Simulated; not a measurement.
Reactions of CH4Br2Si (`C[SiH](Br)Br`).

Isolated molecules relaxed with PBE0-D4/def2-TZVP; ΔE leaves out vibrations. CCSD(T)/CBS adds triple-zeta CCSD(T) − MP2 to the extrapolated MP2 energy (def2 sets, frozen cores). This one scheme is used for every species. Double bonds are as drawn, so ΔE can hold a change between cis and trans. DFT in def2-TZVPP. For Br, Ga, Ti outer-core shells are correlated without core-valence functions, which leaves a few kJ/mol of doubt a bond. Scalar relativity is left out up to krypton. Each species was taken in one conformer, which may not be the lowest.

```json
{"reaction": "`C[SiH](Br)Br` + `FCC(F)F` → `Br[SiH2]Br` + `CC(F)C(F)F`", "MP2/CBS(def2) (kcal/mol)": "9.6", "ωB97X-V (kcal/mol)": "8.0", "ωB97M-V (kcal/mol)": "8.7", "CCSD/CBS(def2) (kcal/mol)": "8.5"}
{"reaction": "`C[SiH](Br)Br` + `[NH2][Ti]([OH])([F])[F]` → `C[SiH](N)Br` + `[OH][Ti]([F])([F])[Br]`", "MP2/CBS(def2) (kcal/mol)": "-10.9", "ωB97X-V (kcal/mol)": "-10.8", "ωB97M-V (kcal/mol)": "-10.9", "CCSD/CBS(def2) (kcal/mol)": "-9.4"}
{"reaction": "`C[SiH](Br)Br` + `O=CBBr` → `Br[SiH](Br)Br` + `CBC=O`", "MP2/CBS(def2) (kcal/mol)": "-0.3", "ωB97X-V (kcal/mol)": "-0.5", "ωB97M-V (kcal/mol)": "-0.6", "CCSD/CBS(def2) (kcal/mol)": "-0.2"}
{"reaction": "`C[SiH](Br)Br` + `COC(=O)O` → `COC(=O)OC` + `Br[SiH2]Br`", "MP2/CBS(def2) (kcal/mol)": "26.1", "ωB97X-V (kcal/mol)": "22.8", "ωB97M-V (kcal/mol)": "24.2", "CCSD/CBS(def2) (kcal/mol)": "24.0"}
{"reaction": "`C[SiH](Br)Br` + `[OH][Ga]([Br])[Br]` → `C[SiH](O)Br` + `[Br][Ga]([Br])[Br]`", "MP2/CBS(def2) (kcal/mol)": "-15.8", "ωB97X-V (kcal/mol)": "-17.0", "ωB97M-V (kcal/mol)": "-17.5", "CCSD/CBS(def2) (kcal/mol)": "-17.1"}
{"reaction": "`C[SiH](Br)Br` + `BOC1CO1` → `BO[SiH](C)Br` + `BrC1CO1`", "MP2/CBS(def2) (kcal/mol)": "-2.7", "ωB97X-V (kcal/mol)": "-1.3", "ωB97M-V (kcal/mol)": "-1.5", "CCSD/CBS(def2) (kcal/mol)": "-2.1"}
{"reaction": "`C[SiH](Br)Br` + `[SiH]Cl` → `C[SiH](Cl)Br` + `[SiH]Br`", "MP2/CBS(def2) (kcal/mol)": "-1.0", "ωB97X-V (kcal/mol)": "-1.3", "ωB97M-V (kcal/mol)": "-1.3", "CCSD/CBS(def2) (kcal/mol)": "-1.2"}
{"reaction": "`C[SiH](Br)Br` + `[SiH3]O[Si](Cl)(Cl)Cl` → `[SiH3][SiH](Br)Br` + `CO[Si](Cl)(Cl)Cl`", "MP2/CBS(def2) (kcal/mol)": "52.9", "ωB97X-V (kcal/mol)": "47.5", "ωB97M-V (kcal/mol)": "49.8", "CCSD/CBS(def2) (kcal/mol)": "50.5"}
{"reaction": "`C[SiH](Br)Br` + `C/C(Cl)=C/F` → `C/C(F)=C(/C)Cl` + `Br[SiH2]Br`", "MP2/CBS(def2) (kcal/mol)": "8.2", "ωB97X-V (kcal/mol)": "7.1", "ωB97M-V (kcal/mol)": "7.8", "CCSD/CBS(def2) (kcal/mol)": "7.8"}
{"reaction": "`C[SiH](Br)Br` + `FCC(F)(F)F` → `C[SiH](F)Br` + `FC(F)(F)CBr`", "MP2/CBS(def2) (kcal/mol)": "-19.5", "ωB97X-V (kcal/mol)": "-17.1", "ωB97M-V (kcal/mol)": "-17.6", "CCSD/CBS(def2) (kcal/mol)": "-18.6"}
```

Task: Give the CCSD(T)/CBS values in the same order. (An estimate is asked.)

Result: the program gave: 8.6, -10.3, 0.2, 24.1, -16.5, -2.2, -1.2, 49.7, 7.7, -18.7 kcal/mol.

Largest T1 diagnostic: 0.024, for `[NH2][Ti]([OH])([F])[F]`.

Wall-clock times of runs on species here (3 to 12 atoms): PBE0-D4/def2-TZVPP single point (29 runs), 0.91 to 8.5 s each on 2 to 4 threads, plus one NVIDIA H100 GPU for one of the runs; B97M-V/def2-TZVPP single point (25 runs), 2.5 to 25 s each on 2 to 4 threads; wB97X-V/def2-TZVPP single point (29 runs), 2.3 to 22 s each on 2 to 4 threads, plus one NVIDIA H100 GPU for one of the runs; PBE0-D4/def2-TZVP relaxation (29 runs), 5.5 s to 2.3 min each on 2 to 4 threads, plus one NVIDIA H100 GPU for 2 of the runs; PBE0-D4/def2-TZVP vibrational analysis (25 runs), 11 s to 5.1 min each on 2 to 4 threads; CCSD(T)/def2-TZVPP single point (29 runs), 2.2 s to 6.3 min each on 2 to 4 threads, plus one NVIDIA H100 GPU for 2 of the runs. They ran on various AMD EPYC, Arm Neoverse and Intel Xeon processors (where recorded). Some hosts and some GPUs were shared with other jobs. The program was a development build.
